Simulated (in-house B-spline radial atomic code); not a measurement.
Ionisation energies along the 39-electron series, configuration [Kr] 4d3, as differences of self-consistent energies. NIST's values go from ground level to ground level; the uncertainty of those that are theory runs from under 0.1 % in few-electron ions to several per cent in heavy many-electron ones. Computed with an all-electron radial atomic-structure program (B-spline basis): non-relativistic Hartree-Fock, average of the configuration, point nuclei.

This level leaves out relativity, spin-orbit splitting included, which matters for heavy ions.

```csv
ion,configuration after,ionisation energy (eV),IE/(q+1)² (eV),-ε less Coulomb ΔSCF (eV),tabulated value (eV),tabulated kind,computed minus tabulated (eV)
Rn47+,[Kr] 4d2,2503.2,1.0864,1.0381,2535,tabulated theory,-32
Fr48+,[Kr] 4d2,2598.1,1.0821,1.0409,2631,tabulated theory,-33
Ra49+,[Kr] 4d2,2694.7,1.0779,1.0436,2731,tabulated theory,-36
Ac50+,[Kr] 4d2,2793.0,1.0738,1.0462,2833,tabulated theory,-40
Th51+,[Kr] 4d2,2893.0,1.0699,1.0487,2935,tabulated theory,-42
Pa52+,[Kr] 4d2,2994.8,1.0661,1.0512,3040,tabulated theory,-45
U53+,[Kr] 4d2,3098.2,1.0625,1.0537,3147,tabulated theory,-49
Np54+,[Kr] 4d2,3203.4,1.059,1.056,3255,tabulated theory,-52
Pu55+,[Kr] 4d2,3310.3,1.0556,1.0583,3366,tabulated theory,-56
Am56+,[Kr] 4d2,?,?,?,?,tabulated theory,?
Cm57+,[Kr] 4d2,3529.1,1.0491,1.0628,3593,tabulated theory,-64
Bk58+,[Kr] 4d2,3641.1,1.046,1.065,3709,tabulated theory,-68
Cf59+,[Kr] 4d2,3754.8,1.043,1.0671,3828,tabulated theory,-73
Es60+,[Kr] 4d2,?,?,?,?,tabulated theory,?
Fm61+,[Kr] 4d2,3987.3,1.0373,1.0712,4070,tabulated theory,-83
Md62+,[Kr] 4d2,4106.1,1.0345,1.0731,4194,tabulated theory,-88
No63+,[Kr] 4d2,?,?,?,?,tabulated theory,?
Lr64+,[Kr] 4d2,4348.8,1.0293,1.077,4448,tabulated theory,-99
Rf65+,[Kr] 4d2,4472.7,1.0268,1.0788,4580,tabulated theory,-107
Db66+,[Kr] 4d2,4598.4,1.0244,1.0806,4710,tabulated theory,-112
```

**Question.** Fill in the row of Am56+.

**Answer.** ionisation energy (eV): 3418.8; IE/(q+1)² (eV): 1.0523; -ε less Coulomb ΔSCF (eV): 1.0606; tabulated value (eV): 3479; computed minus tabulated (eV): -60.

**Question.** Fill in the row of Es60+.

**Answer.** ionisation energy (eV): 3870.2; IE/(q+1)² (eV): 1.0401; -ε less Coulomb ΔSCF (eV): 1.0692; tabulated value (eV): 3947; computed minus tabulated (eV): -77.

**Question.** Fill in the row of No63+.

**Answer.** ionisation energy (eV): 4226.6; IE/(q+1)² (eV): 1.0319; -ε less Coulomb ΔSCF (eV): 1.0751; tabulated value (eV): 4320; computed minus tabulated (eV): -93.

Time and hardware: 40 timed runs behind this took 0.04 to 0.15 s of wall time each (median 0.07 s), on one thread (processor not recorded).
